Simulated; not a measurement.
A set of 12 reactions (hydrolysis), with CCSD(T)/CBS values in kJ/mol:

```
                                                              reaction      ΔE
          `N[CH2][GeH]([F])[SH]` + H₂O → `[OH][GeH]([F])[SH]` + CH₃NH₂   -49.6
                                 `NC#C[SeH]` + H₂O → `OC#C[SeH]` + NH₃    45.9
                          `[BH2][GaH][F]` + H₂O → `[OH][GaH][F]` + BH₃   -66.2
                           `Nc1cccc(O)c1` + H₂O → `Oc1cccc(O)c1` + NH₃    17.3
`[O]=[W]([F])([F])([F])[F]` + H₂O → `[O]=[W]([OH])([F])([F])[F]` + H–F    24.9
                             `CC(F)(F)C=O` + H₂O → `CC(O)(F)C=O` + H–F   -15.4
                     `CC[SiH2]O[SiH3]` + H₂O → `OC[SiH2]O[SiH3]` + CH₄    57.6
       `Cl[CH2][GeH]([Cl])[Cl]` + H₂O → `[OH][GeH]([Cl])[CH2]Cl` + HCl    36.1
    `[NH2][W](=[O])(=[S])[Cl]` + H₂O → `[O]=[W]([OH])(=[S])[Cl]` + NH₃   -11.9
 `C[Se][Hf]([OH])([F])[F]` + H₂O → `[OH][Hf]([OH])([F])[F]` + `C[SeH]`   -32.5
                        `[CH3][AlH][OH]` + H₂O → `[OH][AlH][OH]` + CH₄  -141.9
                             `CB(C)[SiH3]` + H₂O → `CB(O)[SiH3]` + CH₄  -138.0
```

Computed with an electronic-structure code on PBE0-D4/def2-TZVP structures; ΔE is electronic, products minus reactants. CCSD(T)/CBS adds triple-zeta CCSD(T) − MP2 to the extrapolated MP2 energy (def2 sets, frozen cores). This one scheme is used for every species. DFT in def2-TZVPP. B3LYP here is the variant with VWN-RPA as its local correlation; programs differ in this. Elements past krypton have def2 core potentials. For Ga, Ge, Hf, Se, W outer-core shells are correlated without core-valence functions, which leaves a few kJ/mol of doubt a bond. Scalar relativity is left out up to krypton. Each species was taken in one conformer, which may not be the lowest.

**Question.** Give the mean, mean absolute and largest difference (level minus CCSD(T)/CBS, kJ/mol) for: PBE-D4, r2SCAN-D4, B3LYP-D4, ωB97X-V, ωB97M-V, PBE, B3LYP, HF/def2-TZVPP, CCSD/def2-TZVPP, MP2/def2-QZVPP, SCS-MP2/def2-QZVPP, HF/CBS(def2), MP2/CBS(def2), CCSD/CBS(def2). (Best estimate.)

**Answer.** Computed: 
| level | mean | mean absolute | largest |
| --- | --- | --- | --- |
| PBE-D4 | 0.0 | 4.0 | 9.6 |
| r2SCAN-D4 | -3.7 | 5.5 | -10.0 |
| B3LYP-D4 | -3.7 | 5.0 | -12.0 |
| ωB97X-V | -4.4 | 6.3 | -12.7 |
| ωB97M-V | -3.1 | 4.7 | -9.2 |
| PBE | -1.7 | 5.6 | -10.8 |
| B3LYP | -6.5 | 8.8 | -15.2 |
| HF/def2-TZVPP | -9.2 | 12.8 | -28.8 |
| CCSD/def2-TZVPP | -3.8 | 4.4 | -8.3 |
| MP2/def2-QZVPP | -0.6 | 3.5 | -11.2 |
| SCS-MP2/def2-QZVPP | -3.4 | 3.9 | -13.5 |
| HF/CBS(def2) | -9.0 | 13.1 | -29.8 |
| MP2/CBS(def2) | 0.8 | 3.9 | -7.9 |
| CCSD/CBS(def2) | -0.3 | 1.1 | -4.8 |

The largest T1 diagnostic in the set is 0.022, for `[O]=[W]([OH])(=[S])[Cl]` (customary mark 0.02).

CCSD(T)/CBS is a level of theory with its own doubt, and the functionals carry their triple-zeta basis error, so these figures describe this set and don't rank the functionals.

Wall-clock times of runs on species here (2 to 15 atoms): PBE-D4/def2-TZVPP single point (32 runs), 0.2 to 8 s each on 2 to 4 threads, plus one NVIDIA H100 GPU for 4 of the runs; B3LYP-D4/def2-TZVPP single point (32 runs), 0.25 to 13 s each on 2 to 4 threads, plus one NVIDIA H100 GPU for 4 of the runs; CCSD(T)/def2-QZVPP single point (7 runs), 0.75 to 23 s each on 2 to 4 threads; wB97M-V/def2-TZVPP single point (32 runs), 0.55 to 22 s each on 2 to 4 threads, plus one NVIDIA H100 GPU for 4 of the runs; PBE0-D4/def2-TZVP relaxation (32 runs), 0.65 to 74 s each on 2 to 4 threads, plus one NVIDIA H100 GPU for 5 of the runs; PBE0-D4/def2-TZVP vibrational analysis (24 runs), 0.8 s to 3.5 min each on 2 to 4 threads, plus one NVIDIA H100 GPU for 2 of the runs. They ran on various AMD EPYC, Arm Neoverse and Intel Xeon processors (where recorded). Some hosts and some GPUs were shared, so the times are rough. The program was a development build.
